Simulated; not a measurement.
Values are calculated unless marked as measured or tabulated.
Zn I, configuration [Ar] 3d10 4s2. Level of theory: scalar-relativistic Kohn-Sham, LDA (Slater exchange, Perdew-Wang correlation), spin-polarised, spherical densities, finite nucleus; Fermi nuclear charge, rms radius 3.9283 fm (a radial shooting solver on a logarithmic mesh with Libxc functionals).

Normalised radial functions P(r) = r R(r), r in bohr:

| r | 3s | 3p |
|---|---|---|
| 0.002878 | 0.1093 | 0.0028 |
| 0.003297 | 0.1232 | 0.0036 |
| 0.003778 | 0.1386 | 0.0046 |
| 0.004328 | 0.1555 | 0.0059 |
| 0.004958 | 0.1741 | 0.0076 |
| 0.005681 | 0.1943 | 0.0098 |
| 0.006508 | 0.2161 | 0.0126 |
| 0.007516 | 0.2407 | 0.0164 |
| 0.008611 | 0.2653 | 0.0211 |
| 0.009866 | 0.2906 | 0.0270 |
| 0.0113 | 0.3164 | 0.0344 |
| 0.01295 | 0.3416 | 0.0438 |
| 0.01484 | 0.3655 | 0.0556 |
| 0.017 | 0.3868 | 0.0702 |
| 0.01947 | 0.4037 | 0.0884 |
| 0.02231 | 0.4144 | 0.1107 |
| 0.02556 | 0.4166 | 0.1379 |
| 0.02929 | 0.4078 | 0.1705 |
| 0.03355 | 0.3850 | 0.2091 |
| 0.03844 | 0.3457 | 0.2542 |
| 0.04404 | 0.2874 | 0.3058 |
| 0.05045 | 0.2081 | 0.3632 |
| 0.05781 | 0.1073 | 0.4254 |
| 0.06623 | -0.0136 | 0.4898 |
| 0.07587 | -0.1510 | 0.5530 |
| 0.08693 | -0.2980 | 0.6097 |
| 0.09959 | -0.4440 | 0.6532 |
| 0.1141 | -0.5751 | 0.6754 |
| 0.1318 | -0.6788 | 0.6655 |
| 0.151 | -0.7244 | 0.6152 |
| 0.173 | -0.7018 | 0.5172 |
| 0.1982 | -0.5986 | 0.3673 |
| 0.227 | -0.4105 | 0.1663 |
| 0.2601 | -0.1450 | -0.0781 |
| 0.298 | 0.1774 | -0.3507 |
| 0.3414 | 0.5235 | -0.6288 |
| 0.3911 | 0.8520 | -0.8852 |
| 0.4481 | 1.1201 | -1.0921 |
| 0.5134 | 1.2930 | -1.2263 |
| 0.5882 | 1.3518 | -1.2746 |
| 0.6739 | 1.2980 | -1.2366 |
| 0.7721 | 1.1524 | -1.1250 |
| 0.8846 | 0.9483 | -0.9614 |
| 1.013 | 0.7233 | -0.7718 |
| 1.161 | 0.5100 | -0.5810 |
| 1.33 | 0.3309 | -0.4088 |
| 1.524 | 0.1963 | -0.2675 |
| 1.746 | 0.1056 | -0.1617 |
| 2 | 0.0510 | -0.0896 |
| 2.31 | 0.0206 | -0.0431 |
| 2.647 | 0.0076 | -0.0193 |
| 3.032 | 0.0024 | -0.0076 |
| 3.474 | 0.0006 | -0.0026 |
| 3.98 | 0.0001 | -0.0008 |
| 4.56 | 0.0000 | -0.0002 |
| 5.224 | 0.0000 | 0.0000 |
| 5.985 | 0.0000 | 0.0000 |
| 6.857 | 0.0000 | 0.0000 |
| 7.856 | 0.0000 | 0.0000 |
| 9.001 | 0.0000 | 0.0000 |

3s: eigenvalue -128.63 eV, 2 radial nodes at r = 0.0653, 0.277 bohr, <r> = 0.682 bohr, 90 % of the charge inside 1.02 bohr. 3p: eigenvalue -83.264 eV, 1 radial node at r = 0.250 bohr, <r> = 0.714 bohr, 90 % of the charge inside 1.10 bohr.

Time and hardware: the run behind this took 0.15 s of wall time on one thread of Arm Neoverse V2. The host was shared with other jobs, which can slow a run.
